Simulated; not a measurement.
Results of a calculation; reference values are marked as such.
Fr XLIV, 44 electrons, occupied as [Kr] 4d8. Level of theory: scalar-relativistic Kohn-Sham, exchange-only LDA, spin-polarised, spherical densities, point nucleus; open shells are filled with parallel spins first (spin-orbit coupling, left out, can overturn this in heavy ions) (a radial shooting solver on a logarithmic mesh with Libxc functionals).

Normalised radial functions P(r) = r R(r), r in bohr:

```
   r/bohr * 4s down (the largest magnitude, 2.1, reaches the edge; | marks zero)
0.0007354                             |  *
 0.001054                             |   *
 0.001511                             |    *
 0.002165                             |     *
 0.003104                             |      *
 0.004449                             |      *
 0.006377                             |       *
  0.00914                             |     *
   0.0131                             |   *
  0.01878                           * |
   0.0267                     *       |
  0.03827                 *           |
  0.05485                     *       |
  0.07862                             |    *
   0.1127                             |               *
   0.1615                             |        *
   0.2315             *               |
   0.3318  *                          |
   0.4756               *             |
   0.6817                          *  |
   0.9771                             *
```

4s down: eigenvalue -2818.7 eV, 3 radial nodes at r = 0.0170, 0.0698, 0.185 bohr, <r> = 0.327 bohr, 90 % of the charge inside 0.464 bohr.

The calculation behind this took 0.2 s of wall time on one thread (processor not recorded).
